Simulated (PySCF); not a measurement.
GaCl4, SMILES [Cl][Ga-]([Cl])([Cl])[Cl], charge -1. Atoms are numbered in the order given.

```xyz
5

Ga     0.0000     0.0000     0.0000
Cl     1.2888     1.2888    -1.2888
Cl    -1.2888     1.2888     1.2888
Cl    -1.2888    -1.2888    -1.2888
Cl     1.2888    -1.2888     1.2888
```
Charge -1, spin multiplicity 1.

Geometry: B3LYP-D3(BJ)/def2-SVPD. The isomer is the one that the SMILES or the coordinates give; other isomers of the formula were not compared.

Calculation: PySCF with r2SCAN/def2-SVPD.

Mulliken values depend strongly on the basis, most of all with diffuse functions as here. ESP charges are fitted to the potential on shells at 1.4 to 2.0 van der Waals radii. Atomic charges (e):

| atom | IAO | ESP fit | meta-Löwdin | Mulliken |
|---|---|---|---|---|
| Ga1 | 0.66 | … | 0.62 | 1.91 |
| Cl2 | -0.41 | … | -0.40 | -0.73 |
| Cl3 | -0.41 | … | -0.40 | -0.73 |
| Cl4 | -0.41 | … | -0.40 | -0.73 |
| Cl5 | -0.41 | … | -0.40 | -0.73 |

### Question
Complete the blanks. (The exact figures need the calculation; the answer reports its results.)

### Answer

- Ga1, ESP fit: 0.51
- Cl2, ESP fit: -0.38
- Cl3, ESP fit: -0.38
- Cl4, ESP fit: -0.38
- Cl5, ESP fit: -0.38
